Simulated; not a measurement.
## Molecular dynamics of CH5ClOSn

Input:

```yaml
crystal:
  periodic: [false, false, false]
  atoms:
    - { symbol: Sn, position_ang: [-0.120817, -0.029933, 0.177483] }
    - { symbol: C, position_ang: [0.006085, 0.141219, 2.299627] }
    - { symbol: H, position_ang: [-0.991639, 0.067969, 2.731974] }
    - { symbol: H, position_ang: [0.622527, -0.670441, 2.68342] }
    - { symbol: H, position_ang: [0.451631, 1.094935, 2.580006] }
    - { symbol: Cl, position_ang: [2.054429, -0.276088, -0.717788] }
    - { symbol: H, position_ang: [-0.84111, 1.236161, -0.702358] }
    - { symbol: O, position_ang: [-1.050079, -1.711443, -0.19795] }
    - { symbol: H, position_ang: [-0.978928, -2.09698, -1.057814] }
basis:
  gaussian: { orbitals: def2-SVP }
hamiltonian:
  xc: hf
md:
  timestep: 0.25
  n_steps: 300
  ensemble: nve
  temperature: 300.0
  initial_velocities: maxwell_boltzmann
  seed: 242455
```

Run as:

```bash
$ dft run input.yaml --threads 1 --pin off --max-ram 2048MiB --backend cpu --events-out ev --progress --plain --runs-dir out
```

It starts from a relaxed structure.

Output, in part (step lines, the closing report, with atoms numbered from 0):

```
md step     0: t =     0.00 fs  T =   300.0 K  F+E_penalty+E_count = -21450.91316258 eV  E_kin = 0.271446 eV  conserved = -21450.64171659 eV  (34 SCF iters)
md step     1: t =     0.25 fs  T =   297.8 K  F+E_penalty+E_count = -21450.91115947 eV  E_kin = 0.269461 eV  conserved = -21450.64169815 eV  (28 SCF iters)
md step     2: t =     0.50 fs  T =   291.6 K  F+E_penalty+E_count = -21450.90546020 eV  E_kin = 0.263807 eV  conserved = -21450.64165319 eV  (28 SCF iters)
md step     3: t =     0.75 fs  T =   282.0 K  F+E_penalty+E_count = -21450.89676721 eV  E_kin = 0.255179 eV  conserved = -21450.64158833 eV  (28 SCF iters)
md step     4: t =     1.00 fs  T =   270.3 K  F+E_penalty+E_count = -21450.88610293 eV  E_kin = 0.244591 eV  conserved = -21450.64151177 eV  (28 SCF iters)
md step     5: t =     1.25 fs  T =   257.8 K  F+E_penalty+E_count = -21450.87467936 eV  E_kin = 0.233247 eV  conserved = -21450.64143238 eV  (28 SCF iters)
md step     6: t =     1.50 fs  T =   245.8 K  F+E_penalty+E_count = -21450.86375593 eV  E_kin = 0.222397 eV  conserved = -21450.64135892 eV  (27 SCF iters)
md step     7: t =     1.75 fs  T =   235.6 K  F+E_penalty+E_count = -21450.85449903 eV  E_kin = 0.213200 eV  conserved = -21450.64129934 eV  (27 SCF iters)
[... lines left out ...]
md step   297: t =    74.25 fs  T =   124.0 K  F+E_penalty+E_count = -21450.75362368 eV  E_kin = 0.112226 eV  conserved = -21450.64139807 eV  (35 SCF iters)
md step   298: t =    74.50 fs  T =   129.4 K  F+E_penalty+E_count = -21450.75850551 eV  E_kin = 0.117077 eV  conserved = -21450.64142827 eV  (28 SCF iters)
md step   299: t =    74.75 fs  T =   135.4 K  F+E_penalty+E_count = -21450.76394948 eV  E_kin = 0.122484 eV  conserved = -21450.64146546 eV  (28 SCF iters)
md step   300: t =    75.00 fs  T =   141.3 K  F+E_penalty+E_count = -21450.76937823 eV  E_kin = 0.127874 eV  conserved = -21450.64150457 eV  (36 SCF iters)
Total energy: -21450.76937823 eV, -788.3012347961 hartree
Atom 0 at    -0.080189    -0.038830     0.172015 Å, force    -1.419083    -0.121322    -0.423000 eV/Å
Atom 1 at    -0.171409     0.087741     2.268899 Å, force     0.790913    -0.070215    -0.293823 eV/Å
Atom 2 at    -0.937733     0.759722     2.570789 Å, force    -0.721442     0.674161     0.283750 eV/Å
Atom 3 at    -0.408864    -0.903648     2.599423 Å, force    -0.137879    -0.601958     0.273779 eV/Å
Atom 4 at     0.775685     0.397721     2.675043 Å, force     0.366993     0.144569     0.315894 eV/Å
Atom 5 at     2.028292    -0.219788    -0.750401 Å, force     0.813436    -0.188478    -0.195249 eV/Å
Atom 6 at    -0.835701     1.127950    -0.813098 Å, force     0.031612     0.112321     0.071755 eV/Å
Atom 7 at    -1.096184    -1.707403    -0.056282 Å, force    -0.087233    -0.454363    -0.688086 eV/Å
Atom 8 at    -1.349592    -2.109142    -0.888428 Å, force     0.362683     0.505284     0.654980 eV/Å
Dipole moment:    -0.277382     0.284649     0.173224 e Å
```

The steps, from the saved trajectory:

| time (fs) | T (K) | potential energy less start (eV) | conserved less start (meV/atom) |
| --- | --- | --- | --- |
| 0 | 300 | 0.000 | 0.00 |
| 2.5 | 225 | 0.069 | 0.05 |
| 5 | 258 | 0.038 | 0.01 |
| 7.5 | 202 | 0.089 | 0.03 |
| 10 | 199 | 0.092 | 0.03 |
| 12.5 | 180 | 0.109 | 0.03 |
| 15 | 197 | 0.093 | 0.02 |
| 17.5 | 148 | 0.138 | 0.05 |
| 20 | 205 | 0.086 | 0.01 |
| 22.5 | 152 | 0.135 | 0.05 |
| 25 | 171 | 0.117 | 0.02 |
| 27.5 | 143 | 0.142 | 0.03 |
| 30 | 127 | 0.157 | 0.04 |
| 32.5 | 133 | 0.151 | 0.02 |
| 35 | 136 | 0.149 | 0.02 |
| 37.5 | 112 | 0.171 | 0.04 |
| 40 | 143 | 0.142 | 0.01 |
| 42.5 | 124 | 0.159 | 0.03 |
| 45 | 125 | 0.159 | 0.03 |
| 47.5 | 138 | 0.147 | 0.01 |
| 50 | 97 | 0.184 | 0.04 |
| 52.5 | 133 | 0.152 | 0.01 |
| 55 | 121 | 0.162 | 0.02 |
| 57.5 | 113 | 0.170 | 0.04 |
| 60 | 124 | 0.159 | 0.02 |
| 62.5 | 121 | 0.162 | 0.03 |
| 65 | 91 | 0.189 | 0.04 |
| 67.5 | 120 | 0.163 | 0.01 |
| 70 | 79 | 0.200 | 0.05 |
| 72.5 | 122 | 0.161 | 0.02 |
| 75 | 141 | 0.144 | 0.02 |

The run went to its last step. The conserved energy stayed within 0.053 meV per atom of its start (net change 0.024 meV per atom), so the integration is sound. A run of 0.075 ps of so small a system gives no equilibrium averages.

The same pairs are bonded in the first frame and the last. Pairs count as bonded within 1.25 times the sum of covalent radii (0.12 Å more for H–H).

Last frame:

```xyz
9
Properties=species:S:1:pos:R:3
Sn -0.080 -0.039 0.172
C -0.171 0.088 2.269
H -0.938 0.760 2.571
H -0.409 -0.904 2.599
H 0.776 0.398 2.675
Cl 2.028 -0.220 -0.750
H -0.836 1.128 -0.813
O -1.096 -1.707 -0.056
H -1.350 -2.109 -0.888
```

Run time: 12 min on 1 thread of Arm Neoverse V1, on a shared host, peak memory 0.2 GiB.
